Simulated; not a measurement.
Spin states of ZnH2, started from a rough parent molecule geometry. Each multiplicity (1, 3) was relaxed separately, from its own PBE0/def2-TZVP geometry; that of the singlet:

```xyz
3

Zn     0.0000     0.0000     0.0000
H      0.2510    -1.5215     0.0892
H     -0.2510     1.5215    -0.0892
```

Charge 0. Energies are electronic, without zero-point terms. Runs at multiplicity 5 are not shown (unconverged, doubtful or too high), so this orders the listed states alone. The multiplicity alone is fixed; the spatial state is the one that the search reached.

Question: Give the order of the spin states from frozen-core CCSD(T)/def2-TZVP (unrestricted).

Answer: Singlet < triplet. The singlet lies lowest; the triplet follows 72.8 kcal/mol above it.

```
state    ΔE (kcal/mol)  <S²> of the reference  point group                                                          bonding  Hessian
-------  -------------  ---------------------  -----------  ---------------------------------------------------------------  -------
singlet            0.0                   0.00          D∞h                                               same bonds, linear  minimum
triplet           72.8                   2.03          C2v  same bonds, bent, 61°, with the ligands H···H only 1.74 Å apart  minimum
```

- singlet: distances Zn1–H2 1.542 Å, Zn1–H3 1.542 Å; angles at Zn1 180°.
- triplet: distances Zn1–H2 1.716 Å, Zn1–H3 1.716 Å; angles at Zn1 61°.

Frozen core orbitals: 5, fewer than the noble-gas cores hold.
